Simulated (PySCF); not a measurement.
Isomers of C5H7O2P.

All values: CAM-B3LYP/def2-SVPD (PySCF) at GFN2-xTB geometries, gas phase, one conformer each. Core orbitals are frozen in the response; Δα² is half the sum of the squared differences of the principal polarisabilities.

Question: Rank by mean static polarisability, highest first.
A. `[OH:1][CH2:2][PH:3][c:4]1[cH:5][cH:6][cH:7][o:8]1` with H–O1–C2–P3 -59°, O1–C2–P3–C4 56°, C2–P3–C4–C5 -89°
B. `[CH2:1]=[CH:2][P@:3]1(=[O:4])[CH:5]=[C:6]1[O:7][CH3:8]` with C1–C2–P3–O4 -1°, C5–C6–O7–C8 174°
C. `[CH:1]#[C:2][P@:3](=[O:4])([OH:5])[C:6](=[CH2:7])[CH3:8]` with C2–P3–O5–H 110°, C2–P3–C6–C7 -3°

Answer: A (13.35 Å³), B (13.10 Å³), C (12.61 Å³).

Question: Rank by HOMO–LUMO gap, highest first.
A. `[CH2:1]=[CH:2][P@:3]1(=[O:4])[CH:5]=[C:6]1[O:7][CH3:8]` with C1–C2–P3–O4 -1°, C5–C6–O7–C8 174°
B. `[CH:1]#[C:2][P@:3](=[O:4])([OH:5])[C:6](=[CH2:7])[CH3:8]` with C2–P3–O5–H 110°, C2–P3–C6–C7 -3°
C. `[CH:1]#[C:2][P@:3](=[O:4])([OH:5])/[CH:6]=[CH:7]/[CH3:8]` with C2–P3–O5–H 113°, C2–P3–C6–C7 -123°
D. `[CH3:1][O:2][c:3]1[o:4][cH:5][p:6][c:7]1[CH3:8]` with C1–O2–C3–O4 -2°
E. `[OH:1][CH2:2][PH:3][c:4]1[cH:5][cH:6][cH:7][o:8]1` with H–O1–C2–P3 -59°, O1–C2–P3–C4 56°, C2–P3–C4–C5 -89°

Answer: B (9.66 eV), C (9.54 eV), A (8.56 eV), E (8.41 eV), D (7.69 eV).

All values together:

```csv
SMILES,μ (D),HOMO (eV),LUMO (eV),α (Å³),Δα (Å³)
C=C[P@](=O)(O)C#CC,3.48,-9.34,0.12,13.16,6.59
C=C[P@]1(=O)C=C1OC,3.90,-8.67,-0.11,13.10,5.12
OCPc1ccco1,1.76,-7.82,0.58,13.35,5.38
COc1ocpc1C,2.15,-7.33,0.36,13.20,6.13
C#C[P@](=O)(O)/C=C/C,2.94,-9.42,0.12,12.97,5.79
C#C[P@](=O)(O)C(=C)C,2.89,-9.45,0.21,12.61,5.29
```

Conformers: `[CH2:1]=[CH:2][P@:3](=[O:4])([OH:5])[C:6]#[C:7][CH3:8]` with C1–C2–P3–O4 -8°, C2–P3–O5–H 135°; `[CH2:1]=[CH:2][P@:3]1(=[O:4])[CH:5]=[C:6]1[O:7][CH3:8]` with C1–C2–P3–O4 -1°, C5–C6–O7–C8 174°; `[OH:1][CH2:2][PH:3][c:4]1[cH:5][cH:6][cH:7][o:8]1` with H–O1–C2–P3 -59°, O1–C2–P3–C4 56°, C2–P3–C4–C5 -89°; `[CH3:1][O:2][c:3]1[o:4][cH:5][p:6][c:7]1[CH3:8]` with C1–O2–C3–O4 -2°; `[CH:1]#[C:2][P@:3](=[O:4])([OH:5])/[CH:6]=[CH:7]/[CH3:8]` with C2–P3–O5–H 113°, C2–P3–C6–C7 -123°; `[CH:1]#[C:2][P@:3](=[O:4])([OH:5])[C:6](=[CH2:7])[CH3:8]` with C2–P3–O5–H 110°, C2–P3–C6–C7 -3°.

Time and hardware: 6 timed runs behind this (TDDFT CAM-B3LYP/def2-SVPD; inputs of 15 atoms) took 53 s to 2.2 min of wall time each (median 2 min), on one thread of Arm Neoverse V1 or Intel Xeon Platinum 8488C (where recorded). Some hosts were shared with other jobs.
